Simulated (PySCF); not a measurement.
What settings do to a single point of [Ra(NH3)3]2+

The sound run of [Ra(NH3)3]2+ (singlet) uses PySCF 2.14.0, RKS B3LYP, Ra CRENBL with ECP78, N def2-SVP, H def2-SVP; non-relativistic Hamiltonian with scalar-relativistic core potentials where named; density fitting; no spin-orbit coupling, grid (50, 194), threshold 1e-8 Eh and 55 cycles, at the relaxed geometry:

```xyz
13

Ra    0.0000    0.0000    0.0000
N     2.9443   -0.0002    0.0000
H     3.3810   -0.4657    0.8063
H     3.3810   -0.4657   -0.8063
H     3.3800    0.9313    0.0000
N    -1.4720    2.5499    0.0000
H    -1.2872    3.1609    0.8063
H    -1.2872    3.1609   -0.8063
H    -2.4965    2.4615    0.0000
N    -1.4723   -2.5498    0.0000
H    -2.0938   -2.6952    0.8063
H    -2.0938   -2.6952   -0.8063
H    -0.8835   -3.3928    0.0000
```

There Ra1 has a Mulliken charge of 1.50 e and the dipole about the centre of mass is 0.00 D. Each run below changes one thing and starts from free metal ions and neutral atoms unless it says otherwise; with 55 cycles, smearing, a level shift and second-order steps follow where DIIS fails, and their cycles count. Energy shifts count from the sound run.

```
                                                       change    outcome  cycles  energy shift (eV)  largest force component (eV/Å)  charge on Ra1 (e)  dipole about the centre of mass (D)
start from a density of up to 30 smeared cycles (not counted)  converged       5             0.0000                            0.01               1.50                                 0.00
                       H5 put 0.5 Å from Ra1, limit 63 cycles  converged      12             156.92                          570.90               4.28                                 6.85
             charge changed by +4, spin kept, limit 59 cycles  converged      25                  –                            5.40               1.96                                 0.00
                                               grid (40, 110)  converged       7             0.0070                            0.05               1.50                                 0.00
```

(1) How does the run with this change end: all coordinates × 1.12?

Unsound on purpose, so not properties of the compound: H5 put 0.5 Å from Ra1, limit 63 cycles; charge changed by +4, spin kept, limit 59 cycles.

Forces carry noise of the integration grid, about 0.01 to 0.03 eV/Å.

A frequency check found unstable modes (4, the lowest at -48 cm⁻¹), so the relaxed geometry is probably a saddle point.

Answers

(1) outcome converged, cycles 7, energy shift (eV) 2.69, largest force component (eV/Å) 3.55, charge on Ra1 (e) 1.51, dipole about the centre of mass (D) 0.00.

Run times: 7 timed runs behind this (inputs of 13 atoms) needed 4.6 to 34 s of wall time each (median 6.8 s), on 2 threads of Arm Neoverse V1. The hosts were shared with other jobs.
